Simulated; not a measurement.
Reactions of C₂H₉PSi (`CC[SiH2]P`).

Computed with an electronic-structure code on PBE0-D4/def2-TZVP structures; ΔE is electronic, products minus reactants. CBS: MP2 limit from def2 TZ/QZ plus the TZ coupled-cluster correction, frozen cores. This one scheme is used for every species. DFT in def2-TZVPP. B3LYP here is the variant with VWN-RPA as its local correlation; programs differ in this. def2 core potentials past Kr. For Se, Sn, Te outer-core shells are correlated without core-valence functions, which leaves a few kJ/mol of doubt a bond. Scalar relativity is left out up to krypton. One conformer a species, not always the lowest.

```
                                                    reaction  CCSD/CBS(def2) (eV)  ωB97M-V (eV)  B3LYP-D4 (eV)  CCSD(T)/CBS(def2) (eV)
  `CC[SiH2]P` + `[OH][Sn][SH]` → `C[S][Sn][OH]` + `C[SiH2]P`                 0.08          0.07           0.04                    0.06
   `CC[SiH2]P` + `CB(F)[SiH3]` → `F[SiH2]P` + `CCB(C)[SiH3]`                 0.08          0.14           0.14                    0.09
            `CC[SiH2]P` + `FB[SeH]` → `CC[Se]BF` + `[SiH3]P`                 0.31          0.33           0.29                    0.29
                  `CC[SiH2]P` + H₂Te → `CC[SiH2][TeH]` + PH₃                -0.49         -0.45          -0.44                   -0.49
                  `CC[SiH2]P` + H₂Te → `P[TeH]` + `CC[SiH3]`                -0.12         -0.09          -0.12                   -0.11
                       `CC[SiH2]P` + H₂O → `CC[SiH2]O` + PH₃                -0.72         -0.75          -0.73                   -0.68
                       `CC[SiH2]P` + H₂S → `PS` + `CC[SiH3]`                 0.19          0.17           0.16                    0.20
`CC[SiH2]P` + `N=[CH][SnH3]` → `C[C](=N)[SnH3]` + `C[SiH2]P`                -0.39         -0.39          -0.42                   -0.40
           `CC[SiH2]P` + `N[SiH3]` → `[SiH3]NP` + `CC[SiH3]`                 0.38          0.36           0.36                    0.41
                 `CC[SiH2]P` + CH₃NH₂ → `NC[SiH2]P` + ethane                 0.04          0.03           0.03                    0.04
```

Largest T1 diagnostic: 0.017, for `[OH][Sn][SH]`.

Wall times of runs on species here (3 to 16 atoms): PBE0-D4/def2-TZVPP single point (26 runs), 0.2 to 4.4 s each; B3LYP-D4/def2-TZVPP single point (26 runs), 0.25 to 8.5 s each; B97M-V/def2-TZVPP single point (21 runs), 0.55 to 13 s each; PBE0-D4/def2-TZVP relaxation (26 runs), 0.6 s to 2.1 min each; CCSD(T)/def2-TZVPP single point (26 runs), 0.3 s to 10 min each; PBE0-D4/def2-TZVP vibrational analysis (21 runs), 0.8 s to 2.8 min each. They ran on 2 to 4 threads of various Arm Neoverse and Intel Xeon processors (where recorded). Some hosts were shared, and the program was a development build.
